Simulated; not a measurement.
Consider the substitution at a C–O bond: `COCSC` + `[OH][GaH][SeH]` → `C[O][GaH][SeH]` + `CSCO`.

Gas-phase electronic energies from the program, PBE0-D4/def2-TZVP geometries. CBS: MP2 limit from def2 TZ/QZ plus the TZ coupled-cluster correction, frozen cores. Functionals use def2-TZVPP. For Ga, Se outer-core shells are correlated without core-valence functions, which leaves a few kJ/mol of doubt a bond. Scalar relativity is left out up to krypton. Each species was taken in one conformer, which may not be the lowest.

**Question.** Is it downhill or uphill in electronic energy at CCSD(T)/CBS, and by how much? (An estimate is asked.)

**Answer.** The program gave: Uphill: ΔE = +0.20 eV.

**Question.** What do these levels give: BLYP-D4, CAM-B3LYP-D4, PBE, RPA@PBE/def2-TZVPP, MP2/def2-SVP, MP2/def2-TZVPP? (Best estimate.)

**Answer.** Computed: BLYP-D4 0.19, CAM-B3LYP-D4 0.19, PBE 0.18, RPA@PBE/def2-TZVPP 0.19, MP2/def2-SVP 0.20, MP2/def2-TZVPP 0.22 eV.

**Question.** What do rigid-rotor, harmonic-oscillator terms from PBE0-D4/def2-TZVP frequencies (298.15 K, 1 bar) make of the CCSD(T)/CBS value? (Best estimate.)

**Answer.** The calculation gave: ΔZPE = 0.00 eV, ΔH = +0.20 eV, ΔS = 10 J/(mol·K), ΔG = +0.17 eV.

Largest T1 diagnostic among the species: 0.013.

In def2-TZVPP, CCSD(T) changes the Hartree–Fock value by +0.05 eV (the triples alone add +0.01 eV) and MP2 changes it by +0.07 eV. Leaving LDA and LC-ωPBE aside and taking each functional with its dispersion term where it has one, the values, not all of them listed here, spread over 0.02 eV, from BHLYP-D4 to revPBE-D4. LDA lies +0.04 eV from PBE without D4.

Wall-clock times of runs on species here (6 to 13 atoms): revPBE-D4/def2-TZVPP single point (4 runs), 1.8 to 3.7 s each; PBE0-D4/def2-TZVPP single point (4 runs), 2.7 to 7 s each; B3LYP-D4/def2-TZVPP single point (4 runs), 3.7 to 8 s each; CCSD(T)/def2-TZVPP single point (4 runs), 58 s to 4.4 min each. They ran on 2 to 4 threads of various AMD EPYC and Arm Neoverse processors. The hosts were shared, and the program was a development build.
